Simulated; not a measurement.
Relaxation of CH$_{6}$GeO$_{2}$Si (11 atoms, charge 0, multiplicity 1), to a largest force component of 0.02 eV/Å in at most 50 steps.

All numbers below come from RKS PBE/def2-SVP.

```xyz
11
Properties=species:S:1:pos:R:3:forces:R:3
C -1.187 0.749 -0.070 -4.05 4.53 -3.93
O -0.700 0.644 1.224 0.98 2.31 1.52
Si 0.470 -0.580 1.124 2.88 -6.23 2.69
Ge 1.017 -0.234 -1.023 0.16 -1.21 -0.45
O -0.251 1.082 -1.083 -1.09 0.12 1.55
H -1.836 -0.085 -0.375 0.27 -1.02 0.37
H -1.924 1.643 -0.053 0.75 -0.83 0.09
H -0.876 0.691 2.197 -1.38 0.53 -0.23
H 1.658 -0.237 2.034 -0.08 0.81 -0.33
H 2.383 0.284 -1.237 1.21 0.62 -1.02
H 0.480 -1.431 -1.887 0.34 0.37 -0.26
```

Question: Where does it end, and by what steps?

Answer: The forces met the threshold. After 16 steps the energy has fallen by 3.035 eV; H8 moved furthest, 1.24 Å.

| step | energy less start (eV) | largest force component (eV/Å) | accepted |
| --- | --- | --- | --- |
| 0 | 0.0000 | 6.231 | yes |
| 1 | -1.6624 | 3.572 | yes |
| 2 | -2.5895 | 1.403 | yes |
| 3 | -2.8368 | 0.857 | yes |
| 4 | -2.9481 | 0.807 | yes |
| 5 | -2.9704 | 0.347 | yes |
| 6 | -2.9903 | 0.283 | yes |
| 7 | -3.0106 | 0.224 | yes |
| 8 | -3.0120 | 0.554 | yes |
| 9 | -3.0213 | 0.171 | yes |
| 10 | -3.0298 | 0.157 | yes |
| 11 | -3.0330 | 0.125 | yes |
| 12 | -3.0342 | 0.058 | yes |
| 13 | -3.0349 | 0.065 | yes |
| 14 | -3.0352 | 0.024 | yes |
| 15 | -3.0353 | 0.027 | yes |
| 16 | -3.0354 | 0.015 | yes |

```xyz
11
Properties=species:S:1:pos:R:3
C -1.142 1.003 -0.094
O -0.785 0.364 1.329
Si 0.844 -0.722 1.605
Ge 1.067 -0.470 -0.827
O -0.043 1.084 -0.824
H -1.943 0.310 -0.461
H -1.553 2.001 0.174
H -1.539 -0.186 1.624
H 1.726 0.534 1.737
H 2.309 0.042 -1.617
H 0.293 -1.434 -1.796
```

The run took 17 s on 2 threads of AMD EPYC 9R45 96-Core Processor (Zen 5), on a shared host, peak memory 0.19 GiB.
